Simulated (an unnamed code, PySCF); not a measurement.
Energy difference R1 → P1 + P2, each structure at its B3LYP-D3(BJ)/def2-TZVP stationary point, reached from a drawn start (curvature not checked).
R1, Cl4Cr (SMILES [Cl][Cr]([Cl])([Cl])[Cl]) (charge 0, multiplicity 3):
```xyz
5

Cr     0.000     0.000     0.000
Cl     1.226     1.207     1.226
Cl     1.214    -1.225    -1.221
Cl    -1.208     1.233    -1.219
Cl    -1.232    -1.215     1.214
```
P1, Cl3Cr (SMILES [Cl][Cr]([Cl])[Cl]) (charge 0, multiplicity 4):
```xyz
4

Cr    -0.001     0.000    -0.144
Cl     2.127    -0.010     0.039
Cl    -1.055     1.847     0.046
Cl    -1.071    -1.837     0.059
```
P2: Cl atom, charge 0, multiplicity 2.

```json
[
 {"level": "HF/def2-SVP", "reaction energy (kcal/mol)": "-23.82", "cost": "-"},
 {"level": "HF/def2-QZVPP", "reaction energy (kcal/mol)": "-17.27", "cost": "-"},
 {"level": "PBE/def2-TZVPP", "reaction energy (kcal/mol)": "71.54", "cost": "×1"},
 {"level": "revPBE/def2-TZVPP", "reaction energy (kcal/mol)": "64.89", "cost": "×0.9"},
 {"level": "r2SCAN/def2-TZVPP", "reaction energy (kcal/mol)": "69.13", "cost": "×3"},
 {"level": "B97M-V/def2-TZVPP", "reaction energy (kcal/mol)": "68.60", "cost": "×1"},
 {"level": "B3LYP/def2-TZVPP", "reaction energy (kcal/mol)": "54.57", "cost": "×0.8"},
 {"level": "M06-2X/def2-TZVPP", "reaction energy (kcal/mol)": "37.43", "cost": "-"},
 {"level": "SCS-MP2/def2-SVP", "reaction energy (kcal/mol)": "20.90", "cost": "-"},
 {"level": "SCS-MP2/def2-TZVPP", "reaction energy (kcal/mol)": "55.87", "cost": "-"},
 {"level": "SCS-MP2/def2-QZVPP", "reaction energy (kcal/mol)": "58.34", "cost": "-"},
 {"level": "CCSD/def2-TZVPP", "reaction energy (kcal/mol)": "37.96", "cost": "-"},
 {"level": "CCSD(T)/def2-TZVPP", "reaction energy (kcal/mol)": "52.65", "cost": "×20"},
 {"level": "MP2/CBS(def2-TZVPP, def2-QZVPP) + ΔCCSD(T)/def2-TZVPP", "reaction energy (kcal/mol)": "55.95", "cost": "×40"}
]
```

P less R. No zero-point or thermal terms; open shells are unrestricted; no spin–orbit coupling. The spin states of the d-block species are the ones drawn and need not be the lowest.

Frozen-core correlation throughout. CBS(a, b) extrapolates the correlation energy as X⁻³ and adds the Hartree–Fock energy of set b.

Doubts at one or more of the structures used: a spin-contaminated determinant (HF/def2-SVP, HF/def2-QZVPP, SCS-MP2/def2-SVP, SCS-MP2/def2-TZVPP, SCS-MP2/def2-QZVPP, CCSD/def2-TZVPP, CCSD(T)/def2-TZVPP, MP2/CBS(def2-TZVPP, def2-QZVPP) + ΔCCSD(T)/def2-TZVPP).

Programs: unnamed code (Gaussian orbitals); PySCF for M06-2X. No computed number here is a measurement.

Costs are rough ratios of core time to PBE/def2-TZVPP (about 80 s over the structures, on one shared machine); a dash marks a level with no comparable run of its own.

The unnamed code is a first-principles code.
